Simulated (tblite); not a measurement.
Compound: C5H5F3O3S.
Atom-mapped SMILES: `[CH3:1][O:2][CH:3]=[C:4]=[CH:5][S:6](=[O:7])(=[O:8])[C:9]([F:10])([F:11])[F:12]` (hydrogens: H13, H14, H15 on C1; H16 on C3; H17 on C5)

Geometry (GFN2-xTB, Å), atoms numbered from 1 in this order:
```
atom  x, y, z in Å
C1     2.5181   -0.2806   -0.0834
O2     2.5488    1.1230    0.0861
C3     1.3984    1.7658   -0.1310
C4     0.2755    1.2756   -0.5966
C5    -0.8961    0.8015   -0.8507
S6    -1.9543    0.2940    0.5203
O7    -3.3270    0.5722    0.2446
O8    -1.3900    0.6587    1.7797
C9    -1.7696   -1.6015    0.4009
F10   -2.5007   -2.2445    1.2948
F11   -0.4843   -1.9232    0.5826
F12   -2.1149   -2.0113   -0.8209
H13    3.5262   -0.6343    0.1204
H14    1.8116   -0.7421    0.6107
H15    2.2305   -0.5397   -1.1067
H16    1.4879    2.8317    0.0453
H17   -1.3671    0.6667   -1.8071
```

Computed geometry: GFN2-xTB, gas phase.

Take the most abundant isotopes and a rigid rotor. The values belong to one conformer with, in the numbering `[CH3:1][O:2][CH:3]=[C:4]=[CH:5][S:6](=[O:7])(=[O:8])[C:9]([F:10])([F:11])[F:12]`, C1–O2–C3–C4 -7°, C4–C5–S6–O7 145°.

(1) What are A, B and C (MHz)?

(2) Classify the top.

(3) Is it planar, by Δ = Ic − Ia − Ib?

(4) Estimate the classical rotational partition function at 50 K, 100 K and 298.15 K.

## Answers

(1) Ia = 382.15, Ib = 891.74, Ic = 1059.51 u·Å²; 505379 MHz·u·Å²/I gives A = 1322, B = 566.7, C = 477.0 MHz.

(2) An asymmetric top: κ = (2 × 566.7 − 1322 − 477.0)/(1322 − 477.0) = -0.79.

(3) Not planar: Δ = Ic − Ia − Ib = -214.38 u·Å². For a rigid frame Δ = −2 Σ m c², so Σ m c² = 107.19 u·Å² lies off the ab plane: 5.97 from hydrogen and 101.22 from heavier atoms. The atom farthest from that plane is 2.08 Å away.

(4) Point group C1, symmetry number σ = 1; q = (√π/σ)·√((kT/h)³/(ABC)), k/h = 20836.6 MHz/K: 99700 at 50 K, 282000 at 100 K, 1450000 at 298.15 K.

Its GFN2-xTB frequencies are all real (lowest 22 cm⁻¹). Zero-point vibration and centrifugal distortion are left out.

Wall time of the runs with 17 atoms in the input: GFN2-xTB harmonic vibrations run, 1.2 s; GFN2-xTB geometry optimisation, 1.9 s. They ran on one thread of Arm Neoverse N1. This isn't a like-for-like benchmark. The hosts were shared with other jobs.
